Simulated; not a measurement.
Basis sets compared for C12H8I2 (relaxed from a model of dibenziodolium iodide, whose bonding it doesn't keep). Total charge 0; singlet. Geometry r2SCAN-D4/def2-SVP. The program on 4 threads of Arm Neoverse V2 on a shared host; times are rough, and most runs start from earlier orbitals.

```xyz
22

I     2.995   -0.785    0.243
C     0.269    3.052   -1.819
C     0.301    3.063   -0.422
C     0.191    1.864    0.283
C     0.050    0.635   -0.385
C     0.016    0.651   -1.790
C     0.126    1.846   -2.508
I    -0.197   -1.157   -2.875
C     1.040   -1.383    0.800
C     0.891   -2.553    1.551
C    -0.387   -2.972    1.927
C    -1.508   -2.225    1.556
C    -1.347   -1.060    0.806
C    -0.073   -0.618    0.409
H     0.356    3.986   -2.382
H     0.413    4.006    0.121
H     0.220    1.860    1.377
H     0.101    1.833   -3.600
H     1.771   -3.134    1.839
H    -0.501   -3.889    2.514
H    -2.510   -2.550    1.850
H    -2.219   -0.471    0.505
```

In the def2 sets I takes a core potential; there is no spin–orbit coupling.

Binding counts from free atoms (I doublet, C triplet, H doublet) in the same basis, without a counterpoise term.

| level | functions | energy (Eh) | HOMO (eV) | LUMO (eV) | binding per atom (eV) | wall time |
| --- | --- | --- | --- | --- | --- | --- |
| PBE-D4/def2-SVP | 260 | -1056.5858 | -5.69 | -1.68 | 5.28 | 7 s |
| PBE0-D4/def2-SVP | 260 | -1056.6754 | -6.74 | -0.79 | 5.17 | 15 s |

(1) Estimate the rows for PBE-D4/def2-TZVP (with forces), PBE0-D4/def2-TZVP.

Answers

(1) 
```
                         level  functions  energy (Eh)  HOMO (eV)  LUMO (eV)  binding per atom (eV)  wall time
PBE-D4/def2-TZVP (with forces)        520   -1057.0907      -5.80      -1.84                   5.21       20 s
             PBE0-D4/def2-TZVP        520   -1057.1742      -6.81      -0.93                   5.09       43 s
```
